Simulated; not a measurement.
Results of a calculation; reference values are marked as such.
Fractional charge and spin in the 6p shell of fermium: the spin-up occupation runs from 2 to 3 and the spin-down occupation from 2 to 3; the fullest corner is Fm, [Hg] 5f(up 6, down 6) 7s2 6p(up 3, down 3). Level of theory: scalar-relativistic Kohn-Sham, LDA (Slater exchange, Perdew-Wang correlation), spin-polarised, spherical densities, point nucleus (a radial shooting solver on a logarithmic mesh with Libxc functionals). Energy (eV) above the fullest corner. The planes named below are the two flat planes that join the four corners, with an edge along up + down = one added electron.

down \ up,2,2.5,3
2,71.835,49.538,30.123
2.5,49.538,30.276,13.767
3,30.123,13.767,0.000

Corners above the fullest one (they belong to Fm+ and the next ion): (up 3, down 2) 30.123 eV, (up 2, down 3) 30.123 eV, (up 2, down 2) 71.835 eV. With half an added electron in each spin the energy lies 0.154 eV from the planes, and with half an added electron in spin up alone -1.441 eV. The planes are only a guide here: the flat-plane condition holds for ground states with one frontier orbital, while this shell lies below other occupied shells, so the corners above the fullest one are inner-hole states and not the ground states of those ions.

Run times: 6 timed runs behind this needed 0.41 to 0.44 s of wall time each (median 0.42 s), on one thread (processor not recorded).
